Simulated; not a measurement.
Problem. Ionisation of the mendelevium ion Md+, [Rn] 5f13 7s1, to [Rn] 5f13 as the strength of local exchange is varied. Method: Dirac Kohn-Sham, Slater X-alpha exchange (alpha = 2/3 is LDA exchange), no correlation, spin-unpolarised, spherical densities, point nucleus; open shells are shared between the two j in proportion to 2j + 1; computed with a radial shooting solver on a logarithmic mesh with Libxc functionals.

| alpha | E(Md+) (hartree) | exchange (hartree) | IE (eV) | -e of the level emptied (eV) | <r> of it (bohr) |
|---|---|---|---|---|---|
| 0.617 | -35788.8616 | -502.8414 | 11.838 | 8.784 (7s1/2) | 3.516 |
| 0.749 | -35896.6125 | -612.3905 | 12.595 | 9.537 (7s1/2) | 3.415 |
| 0.793 | -35932.6067 | -649.0598 | 12.854 | 9.796 (7s1/2) | 3.382 |
| 0.795 | -35934.2437 | -650.7284 | 12.865 | 9.808 (7s1/2) | 3.380 |
| 0.851 | -35980.1123 | -697.5133 | 13.199 | 10.144 (7s1/2) | 3.340 |
| 1.021 | -36119.7379 | -840.2951 | 14.242 | 11.201 (7s1/2) | 3.223 |
| x | -35829.6354 | -544.2562 | 12.121 | 9.064 (7s1/2) | 3.477 |

Which alpha was used in the last row?

Solution. alpha = 0.667. NIST Atomic Spectra Database: 12.4 +/- 0.4 eV (semi-empirical). The Delta-SCF value meets it near alpha = 0.72. Spin polarisation and multiplet splitting are left out, so open shells lie too high by an amount that depends on their filling. Sharing an open shell by 2j + 1 raises it above the true ground level by a part of the spin-orbit splitting, which enters the differences from NIST.

Beside tabulated values, note that spin-unpolarised runs miss the spin-polarisation part of the exchange energy of open shells.

Run times: 14 timed runs behind this took 0.16 to 0.17 s of wall time each (median 0.16 s), on one thread (processor not recorded).
